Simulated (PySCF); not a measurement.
Species: CH₆N₂O₂Si.
Numbering: `[NH2:1][SiH:2]([NH2:3])[C:4](=[O:5])[OH:6]` (hydrogens: H7, H8 on N1; H9 on Si2; H10, H11 on N3; H12 on O6)

Method: PBE0-D3(BJ)/def2-SVP geometry optimisation, gas phase in PySCF 2.14.0; density fitting, grid level 1; the optimiser is geomeTRIC in internal coordinates, started from a GFN2-xTB structure with every atom displaced at random (about 0.01 Å).

Step 1: E = -16067.5388 eV
```
atom  x, y, z in Å  |  force x, y, z in eV/Å
N1     -0.6937    1.4922   -0.4291   -0.055  -0.089   0.201
Si2    -0.4392    0.0531    0.4862   -0.117  -0.099   0.057
N3     -1.6908   -1.0639    0.1066    0.081   0.043  -0.341
C4      1.3214   -0.5278   -0.0491    0.301   0.112  -0.102
O5      1.6900   -1.6741   -0.1174   -0.136   0.079   0.033
O6      2.1633    0.4954   -0.3356   -0.313  -0.076   0.057
H7      0.1379    2.0274   -0.6441    0.133   0.099  -0.070
H8     -1.4623    2.1058   -0.1781   -0.017  -0.021  -0.076
H9     -0.3783    0.1427    1.9818   -0.023  -0.010  -0.045
H10    -1.8190   -1.2484   -0.8898   -0.062  -0.005   0.269
H11    -1.8049   -1.9137    0.6470    0.017   0.012   0.042
H12     3.0035    0.0870   -0.5964    0.189  -0.044  -0.025
```

Step 2: E = -16067.5478 eV
```
atom  x, y, z in Å  |  force x, y, z in eV/Å
N1     -0.6870    1.4927   -0.4213    0.054   0.034   0.123
Si2    -0.4382    0.0483    0.4847   -0.032   0.005  -0.037
N3     -1.6896   -1.0662    0.1051    0.076   0.019  -0.103
C4      1.3270   -0.5186   -0.0566   -0.052   0.125   0.005
O5      1.6702   -1.6719   -0.1195    0.099   0.032  -0.020
O6      2.1706    0.4998   -0.3413   -0.055  -0.185   0.018
H7      0.1454    2.0322   -0.6419   -0.031  -0.017  -0.014
H8     -1.4655    2.1019   -0.1930   -0.014  -0.012  -0.063
H9     -0.3824    0.1287    1.9783   -0.011  -0.020   0.006
H10    -1.8447   -1.2550   -0.8813   -0.048  -0.016   0.049
H11    -1.7998   -1.9112    0.6541    0.003   0.020   0.037
H12     3.0220    0.0951   -0.5853    0.012   0.015  -0.002
```

Step 3: E = -16067.5527 eV
```
atom  x, y, z in Å  |  force x, y, z in eV/Å
N1     -0.6769    1.4955   -0.4105    0.118   0.072   0.056
Si2    -0.4373    0.0432    0.4824   -0.010   0.047  -0.077
N3     -1.6908   -1.0655    0.1029    0.052  -0.018   0.083
C4      1.3309   -0.5182   -0.0608   -0.004   0.049  -0.010
O5      1.6892   -1.6657   -0.1297    0.006  -0.130   0.023
O6      2.1690    0.4992   -0.3416    0.108   0.072  -0.015
H7      0.1543    2.0367   -0.6374   -0.095  -0.070   0.012
H8     -1.4684    2.0993   -0.2174   -0.014  -0.021  -0.031
H9     -0.3902    0.1081    1.9758    0.013  -0.019   0.028
H10    -1.8796   -1.2613   -0.8722   -0.030  -0.020  -0.113
H11    -1.8027   -1.9005    0.6670   -0.019   0.023   0.023
H12     3.0305    0.1050   -0.5765   -0.125   0.015   0.021
```

Step 4: E = -16067.5553 eV
```
atom  x, y, z in Å  |  force x, y, z in eV/Å
N1     -0.6695    1.4984   -0.4019    0.045   0.036   0.040
Si2    -0.4345    0.0411    0.4806   -0.014   0.037  -0.046
N3     -1.6880   -1.0659    0.0993    0.025  -0.031   0.056
C4      1.3351   -0.5155   -0.0609   -0.079  -0.039   0.027
O5      1.6934   -1.6642   -0.1268    0.021  -0.029   0.007
O6      2.1695    0.5036   -0.3409    0.089   0.063  -0.026
H7      0.1580    2.0397   -0.6325   -0.027  -0.025  -0.004
H8     -1.4710    2.0958   -0.2336   -0.014  -0.021  -0.015
H9     -0.3905    0.0923    1.9758    0.015  -0.014   0.010
H10    -1.8940   -1.2661   -0.8722    0.001  -0.006  -0.064
H11    -1.8080   -1.8916    0.6753   -0.026   0.020   0.008
H12     3.0275    0.1080   -0.5802   -0.034   0.009   0.006
```

**Question.** Estimate the geometry and energy of step 5. (The exact step hangs on the optimiser's Hessian estimate; all steps are aligned on step 4, rigid shifts and turns removed.)

**Answer.** E = -16067.5570 eV, largest force 0.093 eV/Å
```
atom  x, y, z in Å  |  force x, y, z in eV/Å
N1     -0.6625    1.5017   -0.3906   -0.009   0.004   0.019
Si2    -0.4318    0.0388    0.4796   -0.015   0.004   0.002
N3     -1.6856   -1.0660    0.0949    0.005  -0.020  -0.007
C4      1.3394   -0.5136   -0.0590   -0.040  -0.083   0.011
O5      1.7025   -1.6620   -0.1200   -0.001   0.050   0.008
O6      2.1708    0.5077   -0.3444    0.021   0.042  -0.017
H7      0.1607    2.0437   -0.6276    0.020   0.011  -0.013
H8     -1.4760    2.0887   -0.2491   -0.011  -0.013  -0.002
H9     -0.3884    0.0743    1.9764    0.008  -0.006  -0.007
H10    -1.9013   -1.2710   -0.8749    0.026   0.005   0.010
H11    -1.8258   -1.8785    0.6845   -0.024   0.011  -0.003
H12     3.0261    0.1118   -0.5878    0.022  -0.004   0.001
```

The energy changes by -0.0017 eV. The first-order estimate −F·Δx gives -0.0025 eV and the mean of the old and new forces, exact on a quadratic surface, -0.0017 eV. The step makes an angle of 74° with the force vector and moves no atom by more than 0.024 Å.

The cost below is that of the whole optimisation. Time: 68 s wall; peak memory 0.50 GiB. Hardware: Arm Neoverse V2, one thread, no GPU, shared host with 192 logical CPUs at a one-minute load of 110.
